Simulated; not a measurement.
```yaml
crystal:
  periodic: [false, false, false]
  atoms:
    - {symbol: Ge, position_ang: [1.579232, -2.006342, 0.417391]}
    - {symbol: Ge, position_ang: [-2.116823, -1.519821, 0.545976]}
    - {symbol: Ge, position_ang: [1.078488, -0.041099, -1.277129]}
    - {symbol: Ge, position_ang: [-0.266994, 1.414870, 0.365989]}
    - {symbol: F, position_ang: [-0.372685, -2.429931, 0.716695]}
    - {symbol: F, position_ang: [2.571323, 0.909359, -1.323940]}
    - {symbol: F, position_ang: [1.434465, -0.573424, 1.520970]}
    - {symbol: F, position_ang: [-1.353009, 0.116389, 1.367510]}
    - {symbol: F, position_ang: [-1.651829, 2.344034, -0.174939]}
    - {symbol: F, position_ang: [-1.582231, -0.869230, -1.049941]}
    - {symbol: F, position_ang: [0.409776, 0.323969, -2.861329]}
    - {symbol: F, position_ang: [0.270267, 2.331226, 1.752727]}
basis:
  gaussian: {orbitals: def2-TZVP}
total_charge: 1
magnetization: {spin_polarized: true, initial_magnetization: 1}
hamiltonian: {xc: pbe0, dispersion: d4}
scf: {omitted_lower_state_checks: [starts]}
output: {orbitals: {seedname: orbitals}}
```

```sh
$ dft run in.yaml --threads 4 --pin off --events-out ev --progress --plain --max-ram 6963MiB
```

Task: Does this run fit into the memory that it is given?

Result: No. It has 440 basis functions, and the program plans for 8 GiB where 7 GiB are given.

Time and hardware: the PBE0-D4/def2-TZVP single point behind this (12 atoms in its input) lasted 4.4 s of wall time on 4 threads of Intel Xeon 6975P-C. The host was shared with other jobs. The program was a development build.
